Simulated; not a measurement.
Results at the PBE0-D4/def2-TZVP geometry: LUMO energy (PBE/def2-TZVPP) -2.40 eV; LUMO energy (B3LYP/def2-TZVPP) -1.85 eV; HOMO energy (ωB97M-V/def2-TZVPP) -10.77 eV.

(1) Which molecule gave them?
A. `C[O][Al]([SH])[Br]`
B. `[F][Al]([SH])[Br]`
C. `[AlH2][Cl]`
D. `[CH3][Al]([F])[F]`

## Answers

(1) C. The others give `[F][Al]([SH])[Br]`: -1.98, -1.42, -10.46; `C[O][Al]([SH])[Br]`: -1.56, -0.98, -10.08; `[CH3][Al]([F])[F]`: -1.36, -0.87, -11.59.

B3LYP here is the variant with VWN-RPA as its local correlation; programs differ in this.

Wall-clock times of runs on species here: PBE0-D4/def2-TZVP vibrational analysis (3 runs), 2.9 s to 2.3 min each. They ran on 2 to 4 threads of Arm Neoverse V1 (where recorded). Some shared hosts; development build.
